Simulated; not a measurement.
Values are calculated unless marked as measured or tabulated.
Effect of the nuclear size on neutral nobelium, [Rn] 5f14 7s2. Level of theory: Dirac Kohn-Sham, PBE, spin-unpolarised, spherical densities, finite nucleus; Fermi nuclear charge, rms radius 5.9 fm (a radial shooting solver on a logarithmic mesh with Libxc functionals). The rms radius is varied about that value; shifts are against it.

| rms radius (fm) | total energy shift (eV) | density at nucleus (e/bohr^3) | 1s1/2 shift (meV) | 2s1/2 shift (meV) | 5p1/2 shift (meV) | 6s1/2 shift (meV) | 6p1/2 shift (meV) | 7s1/2 shift (meV) | 7p1/2 (empty) shift (meV) |
|---|---|---|---|---|---|---|---|---|---|
| 5.0672 | -257 | 1.619e+07 | -96100 | -18100 | -33.8 | -63.0 | -1.24 | -2.37 | 1.71 |
| 5.6688 | -72.3 | 1.492e+07 | -27000 | -5100 | -9.53 | -17.7 | -0.354 | -0.665 | 0.479 |
| 5.8989 | 0 | 1.449e+07 | 0.000 | 0.000 | 0.000 | 0.000 | 0.000 | 0.000 | 0.000 |
| 6.4475 | 176 | 1.358e+07 | 65600 | 12400 | 23.2 | 42.9 | 0.876 | 1.61 | -1.16 |
| 6.8781 | 316 | 1.296e+07 | 118000 | 22300 | 41.9 | 77.3 | 1.59 | 2.90 | -2.09 |

Slopes of the eigenvalues against <r^2> in GHz/fm^2, as finite differences over the two radii next to the reference (eigenvalue slopes, not the field-shift constants of lines): 1s1/2 2370000, 2s1/2 447000, 5p1/2 839, 6s1/2 1550, 6p1/2 31.5, 7s1/2 58.4, 7p1/2 (empty) -42.0.

Time and hardware: 5 timed runs behind this needed 0.26 s of wall time each, on one thread (processor not recorded).
